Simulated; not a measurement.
Reactions of CH$_{7}$NO$_{2}$Si (`OC(O)N[SiH3]`).

Gas-phase electronic energies from the program, PBE0-D4/def2-TZVP geometries. CCSD(T)/CBS adds triple-zeta CCSD(T) − MP2 to the extrapolated MP2 energy (def2 sets, frozen cores). This one scheme is used for every species. DFT in def2-TZVPP. For Ge outer-core shells are correlated without core-valence functions, which leaves a few kJ/mol of doubt a bond. Scalar relativity is left out up to krypton. Each species was taken in one conformer, which may not be the lowest.

```json
{"reaction": "`OC(O)N[SiH3]` + `CCS` → `CCS[SiH3]` + `NC(O)O`", "CCSD(T)/CBS(def2) (eV)": "-0.18"}
{"reaction": "`OC(O)N[SiH3]` + `C=CN[SiH2]Cl` → `C=CN([SiH3])[SiH2]Cl` + `NC(O)O`", "CCSD(T)/CBS(def2) (eV)": "-0.01"}
{"reaction": "`OC(O)N[SiH3]` + NH₃ → `NC(O)N[SiH3]` + H₂O", "CCSD(T)/CBS(def2) (eV)": "0.00"}
{"reaction": "`OC(O)N[SiH3]` + `[OH][Ge][OH]` → `[OH][Ge][O][SiH3]` + `NC(O)O`", "CCSD(T)/CBS(def2) (eV)": "?"}
{"reaction": "`OC(O)N[SiH3]` + H₂ → `OCN[SiH3]` + H₂O", "CCSD(T)/CBS(def2) (eV)": "-0.59"}
{"reaction": "`OC(O)N[SiH3]` + `[OH][Ge][F]` → `[F][Ge][O][SiH3]` + `NC(O)O`", "CCSD(T)/CBS(def2) (eV)": "-0.61"}
{"reaction": "`OC(O)N[SiH3]` → `NC(O)O` + `[SiH2]`", "CCSD(T)/CBS(def2) (eV)": "?"}
{"reaction": "`OC(O)N[SiH3]` + CH₄ → `CC(O)N[SiH3]` + H₂O", "CCSD(T)/CBS(def2) (eV)": "-0.08"}
{"reaction": "`OC(O)N[SiH3]` + `NC=O` → `NC(=O)C(O)O` + `N[SiH3]`", "CCSD(T)/CBS(def2) (eV)": "?"}
{"reaction": "`OC(O)N[SiH3]` + SiH₄ → `OC([SiH3])N[SiH3]` + H₂O", "CCSD(T)/CBS(def2) (eV)": "-0.14"}
```

Q: Fill in the missing values. (Estimate.)

A: the program gave: `OC(O)N[SiH3]` + `[OH][Ge][OH]` → `[OH][Ge][O][SiH3]` + `NC(O)O`: -0.72 eV; `OC(O)N[SiH3]` → `NC(O)O` + `[SiH2]`: +2.84 eV; `OC(O)N[SiH3]` + `NC=O` → `NC(=O)C(O)O` + `N[SiH3]`: -0.31 eV.

Largest T1 diagnostic: 0.016, for `NC=O`.

Wall-clock times of runs on species here (2 to 14 atoms): PBE0-D4/def2-TZVPP single point (23 runs), 0.05 to 7.5 s each on 2 to 4 threads, plus one NVIDIA H100 GPU for one of the runs; PBE0-D4/def2-TZVP vibrational analysis (19 runs), 0.15 s to 6.6 min each on 2 to 4 threads. They ran on various AMD EPYC, Arm Neoverse and Intel Xeon processors (where recorded). Some hosts and some GPUs were shared, so the times are rough. The program was a development build.
